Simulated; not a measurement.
Ac, configuration [Rn] 6d1 7s2. Calculated with a radial shooting solver on a logarithmic mesh with Libxc functionals: scalar-relativistic Kohn-Sham, PBEsol, spin-unpolarised, spherical densities, finite nucleus; Fermi nuclear charge, rms radius 5.6697 fm.

Normalised radial functions P(r) = r R(r), r in bohr:

r              6d
0.002817   0.0001
0.003305   0.0001
0.003879   0.0002
0.004552   0.0003
0.005342   0.0004
0.006268   0.0007
0.007356   0.0010
0.008633   0.0015
0.01013    0.0023
0.01189    0.0034
0.01395    0.0051
0.01637    0.0074
0.01921    0.0108
0.02255    0.0155
0.02667    0.0224
0.0313     0.0310
0.03673    0.0420
0.0431     0.0554
0.05058    0.0707
0.05936    0.0866
0.06965    0.1008
0.08174    0.1100
0.09592    0.1097
0.1126     0.0955
0.1321     0.0643
0.155      0.0163
0.1819    -0.0431
0.2135    -0.1024
0.2505    -0.1457
0.294     -0.1567
0.3478    -0.1219
0.4081    -0.0458
0.4789     0.0573
0.562      0.1609
0.6595     0.2344
0.774      0.2519
0.9083     0.2011
1.066      0.0878
1.251     -0.0672
1.468     -0.2349
1.723     -0.3864
2.021     -0.4986
2.372     -0.5595
2.784     -0.5693
3.267     -0.5377
3.834     -0.4771
4.535     -0.3936
5.322     -0.3047
6.245     -0.2171
7.329     -0.1418
8.6       -0.0849
10.09     -0.0458
11.84     -0.0219
13.9      -0.0091

6d: eigenvalue -2.275 eV, 3 radial nodes at r = 0.162, 0.440, 1.17 bohr, <r> = 3.54 bohr, 90 % of the charge inside 5.58 bohr.

The calculation behind this took 0.16 s (wall time) on one thread of Arm Neoverse V2. The host was shared, so the time is rough.
